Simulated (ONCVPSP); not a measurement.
**Pseudopotential generation for Sn (Z = 50): ONCV, PBEsol, scalar-relativistic.**

ONCVPSP 4.0.1 was run on this input:

```
# ATOM AND REFERENCE CONFIGURATION
# atsym  z   nc   nv     iexc    psfile
  Sn 50.00    9    2  -116133      upf
#
#   n    l    f
    1    0    2.00
    2    0    2.00
    2    1    6.00
    3    0    2.00
    3    1    6.00
    3    2   10.00
    4    0    2.00
    4    1    6.00
    4    2   10.00
    5    0    1.00
    5    1    3.00
#
# PSEUDOPOTENTIAL AND OPTIMIZATION
# lmax
    1
#
#   l,   rc,      ep,       ncon, nbas, qcut
    0    1.80    0.00    5    9    4.10
    1    2.10    0.00    4    8    3.90
#
# LOCAL POTENTIAL
# lloc, lpopt,  rc(5),   dvloc0
    4    5    1.65    0.00
#
# VANDERBILT-KLEINMAN-BYLANDER PROJECTORs
# l, nproj, debl
    0    2    2.20
    1    3    3.30
#
# MODEL CORE CHARGE
# icmod, fcfact, rcfact
    1    0.40    0.00
#
# LOG DERIVATIVE ANALYSIS
# epsh1, epsh2, depsh
   -2.00    5.00    0.02
#
# OUTPUT GRID
# rlmax, drl
    6.00    0.01
#
# TEST CONFIGURATIONS
# ncnf
    4
# nvcnf
#   n    l    f
    2
    5    0    2.00
    5    1    2.00
#
    2
    5    0    2.00
    5    1    1.00
#
    2
    5    0    2.00
    5    1    0.00
#
    2
    5    0    1.00
    5    1    2.00
#
```

Command:

```bash
oncvpsp.x < Sn.dat > Sn.out
```

The program printed (shortened: citation, most of the input echo, consistency checks and plot data are left out):

```
ONCVPSP  (Optimized Norm-Conservinng Vanderbilt PSeudopotential)
scalar-relativistic version 4.0.1

#   n    l    f        energy (Ha)
    1    0    2.00    -1.0657507E+03
    2    0    2.00    -1.6094663E+02
    2    1    6.00    -1.4451208E+02
    3    0    2.00    -3.1095068E+01
    3    1    6.00    -2.5725434E+01
    3    2   10.00    -1.7453329E+01
    4    0    2.00    -4.9719804E+00
    4    1    6.00    -3.3481686E+00
    4    2   10.00    -1.0022632E+00
    5    0    1.00    -4.2129580E-01
    5    1    3.00    -1.5935141E-01

Reference configufation results
  iterations    25
  all-electron total energy (Ha)   -6.17419517D+03

Begin loop to  construct optimized pseudo wave functions
and semi-local pseudopoentials for all angular momenta

   Wellstate for l =  0  n =  7
     eigenvalue =   1.7787
     asymptotic potential =   2.2787
     half-point radius =  4.2425

Calculating optimized projector #   1

 for l=   0

    Fraction of norm inside rc  0.258336
    Optimizing pswf for qcut=   4.09 a_B^-1,  ecut=   8.37 Ha
    Residual kinetic energy error=  2.67D-03 Ha

    Energy error per electron        Cutoff
         Ha          eV             Ha
         0.01000     0.27211        4.14
         0.00100     0.02721       37.42
         0.00010     0.00272       67.59
         0.00001     0.00027       76.14

Calculating optimized projector #   2

 for l=   0

    Fraction of norm inside rc  0.103521
    Optimizing pswf for qcut=   4.09 a_B^-1,  ecut=   8.37 Ha
    Residual kinetic energy error=  1.38D-03 Ha

    Energy error per electron        Cutoff
         Ha          eV             Ha
         0.01000     0.27211        6.58
         0.00100     0.02721        8.65
         0.00010     0.00272       11.49
         0.00001     0.00027       81.98

   Wellstate for l =  1  n =  7
     eigenvalue =   3.1406
     asymptotic potential =   3.6406
     half-point radius =  3.5589

   Wellstate for l =  1  n =  8
     eigenvalue =   6.4406
     asymptotic potential =   6.9406
     half-point radius =  3.3402

Calculating optimized projector #   1

 for l=   1

    Fraction of norm inside rc  0.195015
    Optimizing pswf for qcut=   3.90 a_B^-1,  ecut=   7.61 Ha
    Residual kinetic energy error=  6.98D-05 Ha

    Energy error per electron        Cutoff
         Ha          eV             Ha
         0.01000     0.27211        1.69
         0.00100     0.02721        5.39
         0.00010     0.00272        7.35
         0.00001     0.00027       15.79

Calculating optimized projector #   2

 for l=   1

    Fraction of norm inside rc  0.136187
    Optimizing pswf for qcut=   3.90 a_B^-1,  ecut=   7.61 Ha
    Residual kinetic energy error=  1.98D-02 Ha

    Energy error per electron        Cutoff
         Ha          eV             Ha
         0.01000     0.27211        8.60
         0.00100     0.02721       26.53
         0.00010     0.00272       59.97
         0.00001     0.00027       76.89

Calculating optimized projector #   3

 for l=   1

    Fraction of norm inside rc  0.138917
    Optimizing pswf for qcut=   3.90 a_B^-1,  ecut=   7.61 Ha
    Residual kinetic energy error=  2.10D-01 Ha

    Energy error per electron        Cutoff
         Ha          eV             Ha
         0.01000     0.27211       49.40
         0.00100     0.02721       77.14
         0.00010     0.00272       89.08
         0.00001     0.00027      122.44

Construct Vanderbilt / Kleinmman-Bylander projectors

B matrix Hermiticity error, ll=   0
   1   2   -1.4259E-04

  Orthonormal projector coefficients  2.3484E+01  3.7184E+00

B matrix Hermiticity error, ll=   1
   1   2   -1.7899E-04
   1   3    2.3192E-04
   2   3    2.6072E-04

  Orthonormal projector coefficients  2.1599E+01  4.7940E+00  7.3660E-01

Model core correction analysis
  based on d2Exc/dn_idn_j

d2excae - all-electron derivatives

   -1.451151D-02   -7.057678D-03
   -7.900950D-03   -4.063253D-03

d2excps - pseudofunction derivatives with no core correction

   -2.950078D-02   -1.388908D-02
   -1.435342D-02   -7.051805D-03

rms 2nd derivative error    8.970955E-03

Polynomial model core charge

d2excps - pseudofunction derivatives with core correction

   -1.438015D-02   -6.989170D-03
   -7.832810D-03   -3.980231D-03

rms 2nd derivative error    9.149446E-05

Pseudoatom total energy   -3.186735

Diagnostic tests using Vanderbilt-Kleinman-Bylander pseudopotentials
  1 or more projectors used as specified by nproj input data

   l    rcore       rmatch      e in        delta e   norm test  slope test

   0   1.8018349   1.8565425  -0.4212958   0.0000005   0.9999207   0.9998818
run_diag: lschvkbbe ERROR   2   1   0  60  1.77870421E+00  1.55083379E+00
   0   1.8018349   1.8565425   1.7787042  -0.2278704   0.1524279   0.2139001

   1   2.1050504   2.1689643  -0.1593514   0.0000009   1.0000247   1.0000173
   1   2.1050504   2.1689643   3.1406486   0.0000207   1.0002895   1.0002895
   1   2.1050504   2.1689643   6.4406486   0.0001626   1.0004262   1.0004262

 Testing for bound ghosts
   n   l    E NL Schr. Eq   E Basis Diag.   E Cutoff

       0                       -0.725089    106.68  WARNING - GHOST(-)
   1   0       -0.421295       -0.414502    106.68

   2   1       -0.159351       -0.146913     88.62

 Testing for highly-localized positive-energy ghosts
       l    <radius>/rc     E Basis Diag.   E Cutoff

       0        0.311191       18.370481    106.68  WARNING - GHOST(+)

       1        0.791626        7.942323     88.62  WARNING - GHOST(+)

Test configuration 0

   n   l     f        eae           eps        diff
   1   0  2.0000-1065.75073663
   2   0  2.0000 -160.94662665
   2   1  6.0000 -144.51208192
   3   0  2.0000  -31.09506810
   3   1  6.0000  -25.72543363
   3   2 10.0000  -17.45332886
   4   0  2.0000   -4.97198038
   4   1  6.0000   -3.34816865
   4   2 10.0000   -1.00226317
   5   0  1.0000   -0.42129580   -0.42129531    4.81D-07
   5   1  3.0000   -0.15935141   -0.15935056    8.56D-07

    Total energies and differences
      AE_ref= -6.17419517D+03  AE_tst= -6.17419517D+03  dif=  0.00D+00
      PS_ref= -3.18673468D+00  PS_tst= -3.18673468D+00  dif=  1.78D-15
      PSP excitation error= -1.78D-15

Test configuration 1

   n   l     f        eae           eps        diff
   1   0  2.0000-1065.69347824
   2   0  2.0000 -160.89059943
   2   1  6.0000 -144.45613940
   3   0  2.0000  -31.03828804
   3   1  6.0000  -25.66868241
   3   2 10.0000  -17.39668670
   4   0  2.0000   -4.91501716
   4   1  6.0000   -3.29141499
   4   2 10.0000   -0.94784630
   5   0  2.0000   -0.38937506   -0.38770655    1.67D-03
   5   1  2.0000   -0.13629713   -0.13595725    3.40D-04

    Total energies and differences
      AE_ref= -6.17419517D+03  AE_tst= -6.17445273D+03  dif= -2.58D-01
      PS_ref= -3.18673468D+00  PS_tst= -3.44367306D+00  dif= -2.57D-01
      PSP excitation error= -6.22D-04

Test configuration 2

   n   l     f        eae           eps        diff
   1   0  2.0000-1065.99041963
   2   0  2.0000 -161.18606604
   2   1  6.0000 -144.75178297
   3   0  2.0000  -31.33337835
   3   1  6.0000  -25.96378595
   3   2 10.0000  -17.69174331
   4   0  2.0000   -5.20958599
   4   1  6.0000   -3.58598489
   4   2 10.0000   -1.24153490
   5   0  2.0000   -0.65725532   -0.65648309    7.72D-04
   5   1  1.0000   -0.37793877   -0.37784798    9.08D-05

    Total energies and differences
      AE_ref= -6.17419517D+03  AE_tst= -6.17419923D+03  dif= -4.05D-03
      PS_ref= -3.18673468D+00  PS_tst= -3.19044319D+00  dif= -3.71D-03
      PSP excitation error= -3.46D-04

Test configuration 3

psatom: WARNING lschvkbb convergence error n,l,iter=   1   0  48
ea(ii),et,emin,emax -8.932422E-01 -9.064652E-01 -9.064652E-01 -9.064652E-01
run_config: WARNING for fully non-local PS atom, stg. 1
 WARNING no output for configuration 4

Test configuration 4

   n   l     f        eae           eps        diff
   1   0  2.0000-1066.04760508
   2   0  2.0000 -161.24202869
   2   1  6.0000 -144.80764116
   3   0  2.0000  -31.39015269
   3   1  6.0000  -26.02052816
   3   2 10.0000  -17.74837527
   4   0  2.0000   -5.26649682
   4   1  6.0000   -3.64264653
   4   2 10.0000   -1.29571469
   5   0  1.0000   -0.68998616   -0.69139144   -1.41D-03
   5   1  2.0000   -0.40430378   -0.40510347   -8.00D-04

    Total energies and differences
      AE_ref= -6.17419517D+03  AE_tst= -6.17391672D+03  dif=  2.78D-01
      PS_ref= -3.18673468D+00  PS_tst= -2.90794197D+00  dif=  2.79D-01
      PSP excitation error= -3.44D-04
```

Note: ghosts flagged at negative energy: s at -19.7 eV; GHOST(+) flagged for p at 216.1 eV, s at 499.9 eV. A true bound ghost makes a file unfit for plane-wave use.

The run took about 4.8 s on one core of a shared server CPU.
